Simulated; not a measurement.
All-electron atom: the mercury ion Hg2+ in [Kr] 4d10 4f14 5p6 5d10 6p2 (not the ground configuration).

Calculated with a radial shooting solver on a logarithmic mesh with Libxc functionals: Dirac Kohn-Sham, PBE, spin-unpolarised, spherical densities, point nucleus; open shells fill j = l - 1/2 first.

Energy parts (Ry):
part                       energy
total                 -39303.4734
kinetic                45358.4778
electron-nucleus      -98973.8353
Hartree                15056.1367
exchange-correlation    -744.2525

Orbitals (lengths in bohr, moments of r in powers of bohr; <r^-3> diverges for s and p1/2; r(90%) holds 90 % of the orbital's charge):
orbital  occ.  eigenvalue (Ry)  <r^-3>      <r^2>      <r>  r(90%)
1s1/2       2        -6106.961       -  0.0003806  0.01658  0.0303
2s1/2       2        -1083.780       -   0.005736  0.06923   0.109
2p1/2       2        -1039.757       -   0.004053  0.05692  0.0950
2p3/2       4        -896.5632   21440   0.005239  0.06560   0.107
3s1/2       2        -259.3216       -    0.03723   0.1801   0.265
3p1/2       2        -239.5357       -    0.03392   0.1704   0.257
3p3/2       4        -207.8167    5010    0.04031   0.1863   0.279
3d3/2       4        -175.1425   876.4    0.03086   0.1621   0.252
3d5/2       6        -168.3479   723.1    0.03259   0.1670   0.258
4s1/2       2        -59.23017       -     0.1798   0.3990   0.572
4p1/2       2        -50.75198       -     0.1831   0.4010   0.582
4p3/2       4        -43.08960    1215     0.2151   0.4350   0.631
4d3/2       4        -29.25238   191.4     0.2258   0.4420   0.659
4d5/2       6        -27.82250   154.4     0.2370   0.4530   0.675
5s1/2       0        -11.21475       -     0.8890   0.8908    1.27
4f5/2       6        -10.00521   32.92     0.2729   0.4763   0.760
4f7/2       8         -9.69472   31.26     0.2803   0.4828   0.770
5p1/2       2         -8.36712       -      1.024   0.9534    1.37
5p3/2       4         -6.94849   222.3      1.222    1.041    1.50
5d3/2       4         -2.99197   23.48      1.961    1.304    1.96
5d5/2       6         -2.82071   18.53      2.088    1.345    2.02
6p1/2       2         -1.44819       -      7.622    2.602    3.79
6p3/2       0         -1.28618   25.18      9.134    2.851    4.14
6d3/2       0         -0.64206   1.779      20.53    4.271    6.22
6d5/2       0         -0.62887   1.465      21.35    4.357    6.34

The highest occupied level is 6p1/2 at -19.704 eV. The configuration is held as typed, so some empty levels lie below it. The density falls to 0.001 e/bohr^3 at r = 4.08 bohr.

The run behind this took 0.37 s of wall time on one thread (processor not recorded).
